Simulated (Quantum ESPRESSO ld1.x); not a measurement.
All-electron atom: W III in [Kr] 4d10 4f14 5s2 5p4 5d6 (not the ground configuration).

Calculated with ld1.x of Quantum ESPRESSO 7.5: scalar-relativistic Kohn-Sham, exchange-only LDA, spin-polarised, spherical densities, point nucleus; open shells are filled with parallel spins first.

Energy parts (eV):
total: -438700.0
kinetic: 483524.1
electron-nucleus: -1083868.9
Hartree: 169949.5
exchange: -8304.7

Orbitals (lengths in bohr, moments of r in powers of bohr):
orbital  occ.  eigenvalue (eV)      <r>
1s up       1         -69460.1  0.01835
1s down     1         -69459.8  0.01835
2s up       1         -12006.1  0.07761
2s down     1         -12005.8  0.07761
2p up       3         -10506.1  0.06946
2p down     3         -10505.8  0.06946
3s up       1         -2779.80   0.2012
3s down     1         -2779.59   0.2012
3p up       3         -2335.68   0.2014
3p down     3         -2335.45   0.2014
3d up       5         -1824.03   0.1824
3d down     5         -1823.73   0.1824
4s up       1         -588.876   0.4499
4s down     1         -588.416   0.4498
4p up       3         -443.180   0.4785
4p down     3         -442.677   0.4782
4d up       5         -258.534   0.5120
4d down     5         -257.887   0.5110
5s up       1         -99.9845    1.061
5s down     1         -95.8370    1.053
5p up       3         -63.6523    1.232
5p down     1         -58.9195    1.225
4f up       7         -53.8288   0.6078
4f down     7         -52.6152   0.5986
5d up       5         -22.7460    1.771
5d down     1         -18.1188    1.859

The highest occupied level is 5d down at -18.119 eV. The density falls to 0.001 e/bohr^3 at r = 3.77 bohr.

The run behind this took 0.99 s of wall time on one thread of Intel Xeon at 2.6 GHz. The host was shared, so the time is rough.
